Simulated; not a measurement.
The numbers below are computed, except where a source is named.
Correlation energies from several functionals, in hartree. Species: Be3+ 1s1; Al3+ [Ne]; Cn [Rn] 5f14 6d10 7s2; Mn24+ 1s1. Code: a radial shooting solver on a logarithmic mesh with Libxc functionals. Model: non-relativistic Kohn-Sham, r2SCAN, spin-polarised, spherical densities, point nucleus; meta-GGA in the generalised Kohn-Sham scheme. Every spin shell is full or empty, so the densities are truly spherical. Functionals are evaluated on that one density, not self-consistently.

\begin{tabular}{lrrrr}
functional & Be3+ & Al3+ & Cn & Mn24+ \\ \hline
PW92 & -0.037748 & -0.84943 & -12.205 & -0.062883 \\
PZ & -0.037908 & -0.84655 & -12.223 & -0.063632 \\
LYP & 0 & -0.42104 & -6.2575 & 0 \\
PW91 & -0.0080825 & -0.42451 & -7.9270 & -0.010631 \\
AM05 & -0.032962 & -0.76662 & -11.581 & -0.054815 \\
OP (B88) & 0 & -0.42465 & -6.1741 & 0 \\
TPSS & 0 & -0.38701 & -7.4180 & 0 \\
r2SCAN & 0 & -0.37557 & -7.4711 & 0 \\
B95 & 0 & -0.45382 & -9.2850 & 0 \\
Tao-Mo & 0 & -0.34746 & -7.2939 & 0 \\
\end{tabular}

Run times: 4 timed runs behind this needed 0.08 to 0.54 s of wall time each, on one thread (processor not recorded).
